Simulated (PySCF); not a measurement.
Two species compared at the same levels of theory.

First species: C3H11NSi2.
Atom-mapped SMILES: `[NH2:1][Si@@H:2]([SiH3:3])[CH:4]1[CH2:5][CH2:6]1` (hydrogens: H7, H8 on N1; H9 on Si2; H10, H11, H12 on Si3; H13 on C4; H14, H15 on C5; H16, H17 on C6)

Geometry (GFN2-xTB, Å), atoms numbered from 1 in this order:
```xyz
17
C3H11NSi2 angstrom
N     -0.5277    1.3682   -1.1866
Si    -0.6252    0.7311    0.4177
Si    -2.4959   -0.6148    0.4657
C      0.9648   -0.2491    0.6943
C      1.5191   -1.1147   -0.4006
C      2.2564    0.1126    0.0202
H     -1.3484    1.7832   -1.5958
H      0.2867    1.8927   -1.4644
H     -0.6121    1.7927    1.4555
H     -3.5689   -0.1447   -0.4194
H     -2.2421   -2.0069    0.0841
H     -3.0883   -0.6607    1.8062
H      1.0750   -0.6520    1.6957
H      1.9328   -2.0792   -0.1433
H      1.0203   -1.0987   -1.3581
H      2.2692    0.9547   -0.6552
H      3.1773   -0.0021    0.5741
```

Second species: C3H14N2SSi2.
InChI=1S/C3H14N2SSi2/c1-3-8(5-2)6-7-4/h5,8H,3-4,7H2,1-2H3/t8-/m0/s1

Levels: PBE0/pcSseg-1 for HOMO energy, LUMO energy and HOMO–LUMO gap. Geometries: GFN2-xTB. Each structure is a single optimised conformer of the isolated species, non-relativistic unless stated. Electronic properties by PySCF.

The conformers computed, where there is a choice (atom-mapped SMILES and torsion angles):
- `[NH2:1][Si@@H:2]([SiH3:3])[CH:4]1[CH2:5][CH2:6]1`: N1–Si2–C4–C5 -41°, H–N1–Si2–Si3 49°, H–N1–Si2–Si3 -172°

The conformers of `CC[Si@@H](NC)S[SiH2]N` aren't listed.

Values for the first species:

| Item | Value |
| --- | --- |
| HOMO energy | -7.24 eV |
| LUMO energy | 0.10 eV |
| HOMO–LUMO gap | 7.34 eV |

Estimate the same properties for the second species, and the change in each.

```
     property     first    second  second less first
  HOMO energy  -7.24 eV  -6.64 eV           +0.60 eV
  LUMO energy   0.10 eV   0.46 eV           +0.36 eV
HOMO–LUMO gap   7.34 eV   7.10 eV           -0.24 eV
```

Run times: of two timed runs behind this (PBE0/pcSseg-1 NMR shielding; inputs of 17 to 22 atoms), the shorter needed 54 s of wall time and the longer 70 s, on one thread of Arm Neoverse N1 or Intel Xeon Platinum 8375C. The hosts were shared with other jobs, which can slow a run.
